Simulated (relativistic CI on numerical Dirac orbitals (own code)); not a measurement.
Radial parameters of Es LIII

Computed by Dirac-Coulomb-Breit CI, orbitals from a KLI potential per configuration, a model potential for QED, unscaled Slater integrals (own radial code, finite nucleus).

Slater integrals F^k, G^k are unscaled and averaged over j, outside the closed core [Ar] 3d10; ζ comes from projecting the Hamiltonian with its Breit term on Σ l·s of the shell.

- 4s²4p⁶4d¹⁰4f: ζ(4f) = 53950 cm⁻¹; <r>(4f) = 0.2651, <r^2>(4f) = 0.07958 (bohr units).
- 4s²4p⁶4d⁹4f²: ζ(4d) = 251660, F^2(4f,4f) = 402880, F^4(4f,4f) = 264850, F^6(4f,4f) = 194440, F^2(4d,4f) = 349770, F^4(4d,4f) = 226670, G^1(4d,4f) = 344700, G^3(4d,4f) = 241790, G^5(4d,4f) = 178900, ζ(4f) = 53608 cm⁻¹; <r>(4d) = 0.288, <r^2>(4d) = 0.09501, <r>(4f) = 0.2655, <r^2>(4f) = 0.07978 (bohr units).
- 4s²4p⁵4d¹⁰4f²: ζ(4p) = 2.2183e+06, F^2(4f,4f) = 402850, F^4(4f,4f) = 264830, F^6(4f,4f) = 194420, F^2(4p,4f) = 355940, G^2(4p,4f) = 275620, G^4(4p,4f) = 203870, ζ(4f) = 53461 cm⁻¹; <r>(4p) = 0.2848, <r^2>(4p) = 0.09234, <r>(4f) = 0.2655, <r^2>(4f) = 0.07979 (bohr units).

Averages of the first 10 configurations, taken without configuration mixing, which lowers the lowest level and can move excited configurations by several eV; other configurations of the list can lie among them:

| Configuration | Parity | States | Average energy above the lowest level (eV) |
| --- | --- | --- | --- |
| 4s²4p⁶4d¹⁰4f | odd | 14 | 14.2 |
| 4s²4p⁶4d⁹4f² | even | 910 | 392.8 |
| 4s²4p⁵4d¹⁰4f² | odd | 546 | 874.8 |
| 4s²4p⁶4d¹⁰5s | even | 2 | 580.5 |
| 4s²4p⁶4d¹⁰5p | odd | 6 | 780.2 |
| 4s²4p⁴4d¹⁰4f³ | odd | 5460 | 1736.9 |
| 4s4p⁶4d¹⁰4f² | even | 182 | 1342.1 |
| 4s²4p⁶4d⁹4f5s | odd | 280 | 954.4 |
| 4s²4p⁶4d¹⁰5d | even | 10 | 988.4 |
| 4s²4p⁶4d⁸4f²5s | even | 8190 | 1332.3 |

Timing: the calculation behind this took 2.5 s on one thread (processor not recorded).
